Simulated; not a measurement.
The same group exchange along the group O, S, Se.

Program: an electronic-structure code. Geometries: PBE0-D4/def2-TZVP. ΔE: electronic, gas phase. CCSD(T)/CBS is the MP2 limit (def2-TZVPP, def2-QZVPP) plus CCSD(T) − MP2 in def2-TZVPP, frozen cores. This one scheme is used for every species. Double bonds are as drawn, so ΔE can hold a change between cis and trans. For Se outer-core shells are correlated without core-valence functions, which leaves a few kJ/mol of doubt a bond. Scalar relativity is left out up to krypton. One conformer a species, not always the lowest.

| reaction | MP2/CBS(def2) (kcal/mol) | CCSD/CBS(def2) (kcal/mol) | CCSD(T)/CBS(def2) (kcal/mol) |
| --- | --- | --- | --- |
| `O/C=N/[SiH3]` + `C=[N][AlH][SiH3]` → `C=[N][Al]([SiH3])[SiH3]` + `N=CO` | 10.9 | 8.7 | 8.2 |
| `[SiH3]/N=C\S` + `C=[N][AlH][SiH3]` → `C=[N][Al]([SiH3])[SiH3]` + `N=CS` | 8.6 | 6.1 | 6.0 |
| `[SiH3]/N=C\[SeH]` + `C=[N][AlH][SiH3]` → `C=[N][Al]([SiH3])[SiH3]` + `N=C[SeH]` | 10.7 | 7.9 | 7.9 |

Largest T1 diagnostic: 0.016, for `C=[N][Al]([SiH3])[SiH3]`.

Wall-clock times of runs on species here: CCSD(T)/def2-QZVPP single point (2 runs), 8 s to 9.2 min each. They ran on 2 threads of AMD EPYC 7R13 or Arm Neoverse V2, plus one NVIDIA H100 GPU for one of the runs. Shared hosts and GPUs; development build.
